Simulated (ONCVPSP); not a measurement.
# No (Z = 102): excitation energies, all-electron against ONCV

* Element: nobelium
* Generator: ONCVPSP 4.0.1
* Type: optimised norm-conserving Vanderbilt (ONCV)
* Functional: PBE
* Relativity: scalar-relativistic
* Frozen core: [Xe] 4f14 5d10
* Valence charge: 24
* Reference configuration: 5f14 6s2 6p6 (charge +2)
* Partial waves: 6s: rc 1.30 bohr, ncon 5, nbas 8, qcut 4.4 1/bohr, 2 projectors, debl 1.3 Ha; 6p: rc 1.75 bohr, ncon 4, nbas 9, qcut 3.8 1/bohr, 2 projectors, debl 1.2 Ha; d scattering state at 0.08 Ha: rc 1.40 bohr, ncon 5, nbas 8, qcut 5.9 1/bohr, 2 projectors, debl 3.3 Ha; 5f: rc 1.10 bohr, ncon 5, nbas 10, qcut 16.4 1/bohr, 3 projectors, debl 1.7 Ha
* Local potential: polynomial inside 0.85 bohr (lpopt 3, dvloc0 3 Ha)
* Core correction: Teter function, fcfact 2.25, rcfact 1.3

In the s channel the program set the typed energies aside and used -2.913, 0.250 Ha. In the p channel the program set the typed energies aside and used -1.498, 0.250 Ha. In the d channel the program set the typed energies aside and used 0.050, 3.350 Ha.

Energies are relative to the spin-unpolarised reference configuration 5f14 6s2 6p6; without spin polarisation the order of configurations can differ from experiment.

(1) Give the all-electron excitation energy and the error of the potential for: 5f14 6s2 6p6 7s2; 5f14 6s2 6p6 7s1; 5f13 6s2 6p6; 5f14 6s2 6p6 7p2.

Note: ghosts flagged at negative energy: s at -218.1 eV, p at -57.4 eV, d at -140.5 eV; GHOST(+) flagged for d at 275.8 eV. A true bound ghost makes a file unfit for plane-wave use.

## Answers

(1)

```tsv
valence configuration	charge	ΔE all-electron (eV)	error AE − PS (meV)
5f14 6s2 6p6 7s2	0	-19.825	+15
5f14 6s2 6p6 7s1	+1	-12.940	+9.5
5f13 6s2 6p6	+3	28.712	+45
5f14 6s2 6p6 7p2	0	-12.379	+8.4
```

The ONCVPSP run behind this took 6.8 s (wall time) on one thread (processor not recorded).
